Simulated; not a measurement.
Species: Nd IV. Configuration: [Xe] 4f3.

Calculated with a radial shooting solver on a logarithmic mesh with Libxc functionals: Dirac Kohn-Sham, exchange-only PBE, spin-unpolarised, spherical densities, finite nucleus; open shells fill j = l - 1/2 first; Fermi nuclear charge, rms radius 4.9123 fm.

Energy parts (hartree):
part                   energy
total              -9624.7290
kinetic            10382.0358
electron-nucleus  -23459.4721
Hartree             3671.6127
exchange            -218.9054

Orbitals (lengths in bohr, moments of r in powers of bohr; r(90%) holds 90 % of the orbital's charge):
orbital  occ.  eigenvalue (hartree)      <r^2>  r(90%)
1s1/2       2             -1594.457  0.0007600  0.0426
2s1/2       2             -258.6839    0.01197   0.156
2p1/2       2             -244.8005   0.008751   0.139
2p3/2       4             -225.6883    0.01000   0.147
3s1/2       2             -56.97925    0.08097   0.391
3p1/2       2             -51.04843    0.07599   0.384
3p3/2       4             -47.23423    0.08335   0.402
3d3/2       4             -36.90084    0.06762   0.375
3d5/2       6             -36.07645    0.06969   0.380
4s1/2       2             -12.18925     0.4151   0.871
4p1/2       2              -9.94873     0.4409   0.906
4p3/2       4              -9.11685     0.4811   0.946
4d3/2       4              -5.43108     0.5649    1.05
4d5/2       6              -5.28332     0.5809    1.06
5s1/2       2              -2.42581      2.322    2.06
5p1/2       2              -1.80365      2.889    2.32
5p3/2       4              -1.67999      3.177    2.44
4f5/2       3              -1.08633      1.222    1.66
4f7/2       0              -1.06943      1.249    1.68

The highest occupied level is 4f5/2 at -29.561 eV. Summed over all electrons, <r^2> = 37.60 bohr^2, which gives a Langevin (diamagnetic) susceptibility term of -29.8 x 10^-6 cm^3/mol. The density falls to 0.001 e/bohr^3 at r = 3.41 bohr. For comparison, the ionisation energy in NIST's Atomic Spectra Database is 40.60 eV (semi-empirical). In exact Kohn-Sham theory the highest level is minus the ionisation energy, but local and semilocal functionals leave it too shallow, through self-interaction and a potential that decays too fast; potentials with the right tail come closer. The electron density at the nucleus is 4.536e+05 e/bohr^3.

Beside tabulated values, note that spin-unpolarised runs miss the spin-polarisation part of the exchange energy of open shells.

The calculation behind this needed 0.18 s (wall time) on one thread (processor not recorded).
